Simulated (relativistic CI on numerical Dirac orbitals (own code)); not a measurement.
## Level scheme of Ds109+

These numbers are calculated, not measured: Dirac equation for one electron, model QED (radiative potential, 1s self-energy scaled to tabulated hydrogen-like ionisation energies) (own radial code, finite nucleus).

CI space: 1s, 2s, 2p, 3s, 3p, 3d, 4s, 4p, 4d, 4f, 5s, 5p, 5d, 5f, 5g, 6s, 6p, 6d. Levels of other configurations are missing.

The lowest level is 1s 2S_1/2, with 100 % of that term; Hund's rules for 1s give 2S with J = 1/2, in agreement.

```
No.  Configuration  Term    J   E (Ry)    %  Landé g  Lifetime (s)
  1             1s    2S  1/2      0.0  100    1.473              
  2             2p   2P°  1/2  11026.9  100    0.524      1.03e-17
  3             2s    2S  1/2  11050.3  100    1.862              
  4             2p   2P°  3/2  11866.8  100    1.245      1.33e-17
  5             3p   2P°  1/2  13349.1  100    0.607      4.08e-17
  6             3s    2S  1/2  13356.0  100    1.943      2.92e-16
  7             3d    2D  3/2  13599.0  100    0.759      7.88e-17
  8             3p   2P°  3/2  13599.5  100    1.294      4.13e-17
  9             3d    2D  5/2  13653.3  100    1.163      1.01e-16
 10             4p   2P°  1/2  14121.6  100    0.634      1.02e-16
 11             4s    2S  1/2  14124.3  100    1.970      4.96e-16
 12             4d    2D  3/2  14224.7  100    0.777      1.76e-16
 13             4p   2P°  3/2  14224.9  100    1.311      9.46e-17
 14             4f   2F°  5/2  14247.8  100    0.836      4.37e-16
 15             4d    2D  5/2  14247.9  100    1.179      2.27e-16
 16             4f   2F°  7/2  14258.6  100    1.123      4.74e-16
 17             5p   2P°  1/2  14463.1  100    0.646      2.05e-16
 18             5s    2S  1/2  14464.4  100    1.982      8.52e-16
 19             5d    2D  3/2  14514.8  100    0.785      3.33e-16
 20             5p   2P°  3/2  14514.9  100    1.320      1.82e-16
 21             5f   2F°  5/2  14526.7  100    0.843      8.25e-16
 22             5d    2D  5/2  14526.7  100    1.187      4.31e-16
 23             5g    2G  7/2  14532.2  100    0.875      1.50e-15
 24             5f   2F°  7/2  14532.2  100    1.130      8.99e-16
 25             5g    2G  9/2  14535.4  100    1.098      1.56e-15
 26             6p   2P°  1/2  14642.4  100    0.652      3.62e-16
 27             6s    2S  1/2  14643.1  100    1.989      1.38e-15
 28             6d    2D  3/2  14671.8  100    0.790      5.66e-16
 29             6p   2P°  3/2  14671.8  100    1.324      3.12e-16
 30             6d    2D  5/2  14678.7  100    1.191      7.33e-16
```

Energies count from the lowest computed level; ° marks odd parity; lifetimes are radiative, by E1, M1, E2, M2 decay to levels of this space only; some are left blank where a channel outside the calculation adds to the decay or the decay crosses a small, uncertain gap.

Run time: a run of the calculation behind this took 1.5 s of wall time on one thread (processor not recorded).
